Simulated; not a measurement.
Computed with B3LYP-D3(BJ)/def2-SVP. Gas-phase values, no solvent. B3LYP has the VWN-RPA correlation part, as in Gaussian.  In the def2 sets, heavy atoms carry core potentials.

Reference species: adamantane-like cage (HSn)3(2,2,2-trifluoroethylSn)O6 (neutral, multiplicity 1).

The dipole moment is 1.72 D and the HOMO–LUMO gap comes out as 5.70 eV.

Changed species: adamantane-like cage (HSn)3(methylSn)O6 (Y = methyl; the reference has Y = 2,2,2-trifluoroethyl).

### Question
What does the change do to the dipole moment and HOMO–LUMO gap?

### Answer
the dipole moment drops by 0.24 D, to 1.48 D; the HOMO–LUMO gap stays essentially unchanged.
